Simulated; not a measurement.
All-electron atom: Xe in [Xe]. Method: scalar-relativistic Kohn-Sham, BLYP, spin-polarised, spherical densities, point nucleus; computed with a radial shooting solver on a logarithmic mesh with Libxc functionals.

Local quantities along the radius. ELF = 1/(1 + alpha^2) is the electron localisation function; alpha = (tau - tau_W)/tau_unif compares the Pauli kinetic energy density with that of the uniform gas (summed over spins). tau is taken from the large components.

```
   r/bohr * ELF (the largest magnitude, 0.999, reaches the edge; | marks zero)
 0.001074 |                                                      *
 0.001432 |                                                      *
 0.001911 |                                                      *
 0.002528 |                                                      *
 0.003372 |                                                      *
 0.004497 |                                                      *
 0.005998 |                                                      *
 0.007999 |                                                      *
  0.01058 |                                                      *
  0.01412 |                                                     *
  0.01883 |                                                 *
  0.02511 |                                     *
  0.03349 |                    *
  0.04432 |                  *
  0.05911 |                               *
  0.07884 |                                        *
   0.1051 |                                   *
   0.1402 |                  *
   0.1856 |                        *
   0.2475 |                                        *
   0.3301 |                                   *
   0.4403 |          *
   0.5872 |                             *
   0.7832 |                                         *
    1.036 |                           *
    1.382 |              *
    1.843 |                                   *
    2.459 |                                           *
    3.279 |                                  *
    4.339 |             *
    5.787 | *
    7.718 *
```

On this mesh the ELF has minima near r = 0.039, 0.16, 0.44, 1.4 bohr, which separate the shells, and maxima near 0.0011 (1.00), 0.079 (0.75), 0.29 (0.76), 0.78 (0.76), 2.5 (0.80).

Self-consistent cycle (total energy in hartree, residual of the potential): 1: -7447.652296, 3e+00; 2: -7447.831064, 2e+00; 3: -7447.974694, 1e-01; 4: -7447.981148, 2e-02; 5: -7447.980934, 2e-03; 6: -7447.980845, 8e-04; 7: -7447.980811, 5e-04; 8: -7447.980811, 4e-05; 9: -7447.980811, 2e-06; 10: -7447.980811, 7e-08; 11: -7447.980811, 5e-09.

The calculation behind this needed 0.2 s of wall time on one thread (processor not recorded).
